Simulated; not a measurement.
The multiplicity was assumed; other spin states weren't computed. def2 core potentials replace the inner electrons of Hf.

B3LYP has the VWN-RPA correlation part, as in Gaussian. 

# Hf@Si16 (charge 0, multiplicity 1)

All values below come from B3LYP-D3(BJ)/def2-SVPD // PBE-D3(BJ)/def2-SVP.

```json
{
  "HOMO": "-6.49 eV",
  "dipole_moment": "0.11 D",
  "LUMO": "-3.17 eV",
  "HOMO–LUMO gap": "3.32 eV",
  "vertical ionisation energy (Delta-SCF)": "7.70 eV",
  "vertical electron affinity (Delta-SCF)": "1.91 eV",
  "total_energy": "-4678.9387 Ha"
}
```

```xyz
17

Hf    -0.0299     0.0182     0.0006
Si    -2.6646     0.4403     1.0616
Si     0.7534     2.5604    -0.7540
Si     0.8486    -1.2959    -2.4803
Si    -1.6102    -1.3056    -1.8418
Si    -1.4358     2.4880     0.4054
Si     2.1643     0.6422    -1.7108
Si    -2.3764     0.9968    -1.3334
Si    -1.9162    -1.8902     0.6632
Si     0.3297    -2.2946     1.7826
Si    -0.2291     1.0031    -2.5743
Si     2.2795    -1.3826    -0.0469
Si     0.1243    -2.7594    -0.6311
Si     0.4234     1.9278     1.9468
Si     2.5153     1.3560     0.6235
Si     1.6821    -0.2887     2.2607
Si    -0.8586    -0.2158     2.6280
```
